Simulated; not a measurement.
Program: an electronic-structure code. Geometries: PBE0-D4/def2-TZVP. ΔE: electronic, gas phase. CCSD(T)/CBS is the MP2 limit (def2-TZVPP, def2-QZVPP) plus CCSD(T) − MP2 in def2-TZVPP, frozen cores. This one scheme is used for every species. DFT in def2-TZVPP. B3LYP here is the variant with VWN-RPA as its local correlation; programs differ in this. One conformer a species, not always the lowest.

Reaction (formal hydrolysis of the Al–N bond): `C[NH][Al]([OH])[F]` + H₂O → `[OH][Al]([OH])[F]` + CH₃NH₂

(1) Is it downhill or uphill in electronic energy at CCSD(T)/CBS, and by how much? (Best estimate.)

(2) What do these levels give: PBE0, B3LYP, CCSD(T)/def2-TZVPP, MP2/def2-QZVPP, SCS-MP2/def2-QZVPP, CCSD/CBS(def2)? (An estimate is asked.)

Largest T1 diagnostic among the species: 0.012.

Answers

(1) Computed: Downhill: ΔE = -9.8 kcal/mol.

(2) Computed: PBE0 -10.4, B3LYP -11.5, CCSD(T)/def2-TZVPP -10.3, MP2/def2-QZVPP -10.0, SCS-MP2/def2-QZVPP -10.5, CCSD/CBS(def2) -10.1 kcal/mol.

In def2-TZVPP, CCSD(T) changes the Hartree–Fock value by +2.1 kcal/mol (the triples alone add +0.3 kcal/mol) and MP2 changes it by +2.1 kcal/mol. The D4 term adds +1.2 kcal/mol with B3LYP and +0.7 kcal/mol with PBE0; it sums over pairs of atoms, weighted by their polarisabilities, and B3LYP, whose exchange is more repulsive, gets the larger term.

Wall-clock times of runs on species here (3 to 7 atoms): CCSD(T)/def2-QZVPP single point, 1.4 s; PBE0-D4/def2-TZVP vibrational analysis (3 runs), 0.8 to 79 s each. They ran on 2 threads (processor not recorded). The program was a development build.
